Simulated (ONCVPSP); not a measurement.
## Debugging a pseudopotential input (Sc (Z = 21), ONCVPSP 4.0.1)

Command:

```bash
oncvpsp.x < Sc.dat > Sc.out
```

Input:

```
# ATOM AND REFERENCE CONFIGURATION
# atsym  z   nc   nv     iexc    psfile
  Sc 21.00    5    2        4      upf
#
#   n    l    f
    1    0    2.00
    2    0    2.00
    2    1    6.00
    3    0    2.00
    3    1    6.00
    3    2    1.00
    4    0    2.00
#
# PSEUDOPOTENTIAL AND OPTIMIZATION
# lmax
    2
#
#   l,   rc,      ep,       ncon, nbas, qcut
    0    2.55    0.00    4   11    2.00
    1    2.45    0.21    4    7    3.20
    2    2.00    0.00    5   10    7.50
#
# LOCAL POTENTIAL
# lloc, lpopt,  rc(5),   dvloc0
    4    5    1.60    1.00
#
# VANDERBILT-KLEINMAN-BYLANDER PROJECTORs
# l, nproj, debl
    0    1    0.90
    1    2    0.40
    2    2    1.10
#
# MODEL CORE CHARGE
# icmod, fcfact, rcfact
    3    2.25    1.70
#
# LOG DERIVATIVE ANALYSIS
# epsh1, epsh2, depsh
   -2.00    5.00    0.02
#
# OUTPUT GRID
# rlmax, drl
    6.00    0.01
#
# TEST CONFIGURATIONS
# ncnf
    4
# nvcnf
#   n    l    f
    2
    3    2    1.00
    4    0    1.00
#
    2
    3    2    1.00
    4    0    0.00
#
    2
    3    2    1.00
    4    0    1.50
#
    3
    3    2    1.00
    4    0    0.00
    4    1    1.00
#
```

This is an input that runs to its end, with one change: nbas of l = 0 set to 11. The unchanged file is no sound one. Note: ghosts flagged at negative energy: s at -21.3 eV, p at -27.1 eV; no localised positive-energy state flagged. A true bound ghost makes a file unfit for plane-wave use.

Task: How does the run end?

Result: The program refuses the input: "test_data: must have ncon+2 <= nbas <= ncon+5, l= 0".

```
ONCVPSP  (Optimized Norm-Conservinng Vanderbilt PSeudopotential)
scalar-relativistic version 4.0.1

test_data: must have ncon+2 <= nbas <= ncon+5, l=   0
ERROR: test_data found   1 ERROR; stopping
```
